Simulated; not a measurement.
Reactions of C2H7FSeSi (`C[Si](C)(F)[SeH]`).

Gas-phase electronic energies from the program, PBE0-D4/def2-TZVP geometries. CCSD(T)/CBS is the MP2 limit (def2-TZVPP, def2-QZVPP) plus CCSD(T) − MP2 in def2-TZVPP, frozen cores. Functionals use def2-TZVPP. For Br, Ga, Ge, Se outer-core shells are correlated without core-valence functions, which leaves a few kJ/mol of doubt a bond. Scalar relativity is left out up to krypton. One conformer a species, not always the lowest. Close contacts that the SMILES don't draw, and that count in the energies: Al···F 2.14 Å in `FC[BH][AlH2]`; Se···Al 2.75 Å in `[AlH2][BH]C[SeH]`.

```json
{"reaction": "`C[Si](C)(F)[SeH]` + `FC[BH][AlH2]` → `[AlH2][BH]C[SeH]` + `C[Si](C)(F)F`", "CCSD/CBS(def2) (kcal/mol)": "-36.0", "ωB97X-V (kcal/mol)": "-33.1", "HF/CBS(def2) (kcal/mol)": "-34.8", "B2PLYP (kcal/mol)": "-34.6", "CCSD(T)/CBS(def2) (kcal/mol)": "-36.0"}
{"reaction": "`C[Si](C)(F)[SeH]` + `N#C[CH2][AlH2]` → `N#CC[SeH]` + `C[Si](C)(F)[AlH2]`", "CCSD/CBS(def2) (kcal/mol)": "38.0", "ωB97X-V (kcal/mol)": "37.0", "HF/CBS(def2) (kcal/mol)": "37.7", "B2PLYP (kcal/mol)": "37.4", "CCSD(T)/CBS(def2) (kcal/mol)": "38.1"}
{"reaction": "`C[Si](C)(F)[SeH]` + `[BH2][GeH2][OH]` → `C[SiH](F)[SeH]` + `[BH2][GeH2][O]C`", "CCSD/CBS(def2) (kcal/mol)": "24.5", "ωB97X-V (kcal/mol)": "23.2", "HF/CBS(def2) (kcal/mol)": "21.0", "B2PLYP (kcal/mol)": "23.2", "CCSD(T)/CBS(def2) (kcal/mol)": "24.6"}
{"reaction": "`C[Si](C)(F)[SeH]` + `O[SiH2]S` → `C[Si](C)(F)S` + `O[SiH2][SeH]`", "CCSD/CBS(def2) (kcal/mol)": "0.8", "ωB97X-V (kcal/mol)": "0.8", "HF/CBS(def2) (kcal/mol)": "0.7", "B2PLYP (kcal/mol)": "0.8", "CCSD(T)/CBS(def2) (kcal/mol)": "0.8"}
{"reaction": "`C[Si](C)(F)[SeH]` + `[CH3][GeH]([SH])[Cl]` → `[CH3][GeH]([Cl])[SeH]` + `C[Si](C)(F)S`", "CCSD/CBS(def2) (kcal/mol)": "-2.0", "ωB97X-V (kcal/mol)": "-2.1", "HF/CBS(def2) (kcal/mol)": "-2.4", "B2PLYP (kcal/mol)": "-2.3", "CCSD(T)/CBS(def2) (kcal/mol)": "-2.0"}
{"reaction": "`C[Si](C)(F)[SeH]` + `[F][GaH2]` → `[GaH2][SeH]` + `C[Si](C)(F)F`", "CCSD/CBS(def2) (kcal/mol)": "-28.4", "ωB97X-V (kcal/mol)": "-26.0", "HF/CBS(def2) (kcal/mol)": "-30.3", "B2PLYP (kcal/mol)": "-27.7", "CCSD(T)/CBS(def2) (kcal/mol)": "-27.8"}
{"reaction": "`C[Si](C)(F)[SeH]` + `O[SiH2][GeH3]` → `CO[SiH2][GeH3]` + `C[SiH](F)[SeH]`", "CCSD/CBS(def2) (kcal/mol)": "24.6", "ωB97X-V (kcal/mol)": "23.2", "HF/CBS(def2) (kcal/mol)": "21.0", "B2PLYP (kcal/mol)": "23.3", "CCSD(T)/CBS(def2) (kcal/mol)": "24.7"}
{"reaction": "`C[Si](C)(F)[SeH]` + `CC(C)(F)F` → `C[Si](C)(C)F` + `CC(F)(F)[SeH]`", "CCSD/CBS(def2) (kcal/mol)": "24.5", "ωB97X-V (kcal/mol)": "23.2", "HF/CBS(def2) (kcal/mol)": "26.6", "B2PLYP (kcal/mol)": "22.8", "CCSD(T)/CBS(def2) (kcal/mol)": "23.9"}
{"reaction": "`C[Si](C)(F)[SeH]` + `[OH][Zn][O][SiH3]` → `C[SiH](F)[SeH]` + `C[O][Zn][O][SiH3]`", "CCSD/CBS(def2) (kcal/mol)": "27.7", "ωB97X-V (kcal/mol)": "26.2", "HF/CBS(def2) (kcal/mol)": "22.9", "B2PLYP (kcal/mol)": "26.1", "CCSD(T)/CBS(def2) (kcal/mol)": "28.1"}
{"reaction": "`C[Si](C)(F)[SeH]` + `[OH][GeH2][Br]` → `[OH][GeH2][SeH]` + `C[Si](C)(F)Br`", "CCSD/CBS(def2) (kcal/mol)": "-4.7", "ωB97X-V (kcal/mol)": "-4.3", "HF/CBS(def2) (kcal/mol)": "-3.9", "B2PLYP (kcal/mol)": "-4.6", "CCSD(T)/CBS(def2) (kcal/mol)": "-4.8"}
```

Largest T1 diagnostic: 0.016, for `[OH][Zn][O][SiH3]`.

Wall-clock times of runs on species here (4 to 14 atoms): PBE0-D4/def2-TZVPP single point (27 runs), 1.1 to 7 s each on 2 to 4 threads, plus one NVIDIA H100 GPU for 2 of the runs; CCSD(T)/def2-QZVPP single point, 7 s on one NVIDIA H100 GPU, with 2 threads; wB97X-V/def2-TZVPP single point (27 runs), 3 to 17 s each on 2 to 4 threads, plus one NVIDIA H100 GPU for 2 of the runs; PBE0-D4/def2-TZVP relaxation (27 runs), 9 to 67 s each on 2 to 4 threads, plus one NVIDIA H100 GPU for 4 of the runs; CCSD(T)/def2-TZVPP single point (25 runs), 2.6 s to 6.5 min each on 2 to 4 threads, plus one NVIDIA H100 GPU for 3 of the runs; PBE0-D4/def2-TZVP vibrational analysis (24 runs), 27 s to 3.3 min each on 2 to 4 threads, plus one NVIDIA H100 GPU for 3 of the runs. They ran on various AMD EPYC, Arm Neoverse and Intel Xeon processors (where recorded). Some hosts and some GPUs were shared with other jobs. The program was a development build.
